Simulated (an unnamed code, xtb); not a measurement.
One start relaxed at several levels (xtb for GFN2-xTB, else the unnamed code in def2-TZVP with def2 ECPs; the unnamed code runs restricted): [HfCl3]+ (intended: SMILES [Cl][Hf+]([Cl])[Cl]), all coordinates scaled by 1.25.

```xyz
4

Hf    -0.5897     0.5829     0.3696
Cl     0.2113     1.1625    -2.2393
Cl     1.8407     0.3111     1.7075
Cl    -1.4623    -2.0563     0.1623
```
Charge +1, spin multiplicity 1.

Bonds are judged by distance (1.2 times the sum of covalent radii, 1.32 for bridging hydrogen, 1.5 where pieces are held stiffly; atoms across a flat four-ring of two O, N, S or halogen bridges, and doubly bridged s-block atoms, are not joined).

| level | first stationary point | lowering from it (kcal/mol) | final structure | point group | Cl–Hf bonds (Å) | lowest mode (cm⁻¹) | rough cost (core-s, shared machine) |
|---|---|---|---|---|---|---|---|
| GFN2-xTB | minimum | 0.0 | same bonds | C3v | 2.230 | 75 | - |
| PBE | minimum | 0.0 | same bonds | C3v | 2.268 | 90 | 30 |
| PBE0 | minimum | 0.0 | same bonds | C3v | 2.256 | 83 | 70 |

Spin–orbit coupling is left out, which matters for heavy atoms.
